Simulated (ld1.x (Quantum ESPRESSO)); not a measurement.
Pseudopotential generation for magnesium (Mg): TM, PBEsol, scalar-relativistic.

ld1.x (Quantum ESPRESSO) 7.5 input, shortened:

```
&input
   title='Mg', zed=12., rel=1, dft='PBESOL', iswitch=3,
   config='[Ne] 3s2 3p0 3d-2'
 /
 &inputp
   pseudotype=2, tm=.true., lloc=2,
   nlcc=.false.
 /
3
2S  1  0   2.00   0.00  0.85  0.85  0.0
2P  2  1   6.00   0.00  0.65  0.65  0.0
3D  3  2  -2.00   0.25  0.70  0.70  0.0
 &test
   configts(1)='2s2 2p6 3s2 3p0'
 /
```

Occupied shells without a wave of their own: 3s. They enter only through the test configuration that unscreens the potential.

All-electron outer shells of the reference configuration (PBEsol, scalar-relativistic, ld1.x):

```tsv
shell	level (eV)	outermost node (bohr)	outermost maximum (bohr)
1s	-1256.64	–	0.09
2s	-79.59	0.18	0.55
2p	-46.55	–	0.48
3s	-4.68	0.90	2.56
3p	-1.30	0.96	3.50
```

What the tests gave:

```json
{"Cutoffs needed": "300 Ry and over 300 Ry (the cutoffs (Ry, on a coarse ladder) from which the occupation-weighted sum of valence levels, in a spherical-Bessel basis at the reference potential, stays within 10 and 1 mRy of its value at 400 Ry)", "Ghost test": "no extra level below or beside the all-electron valence levels (s, p, d, f tested) (spherical-Bessel basis up to 400 Ry, 20 bohr box)", "Largest excitation error": "-118 meV (all-electron minus pseudo) for 2s2 2p6 3s0 3p0, out of 7 test configurations"}
```

Generation and tests took about 0.9 s on one core of a shared server CPU.
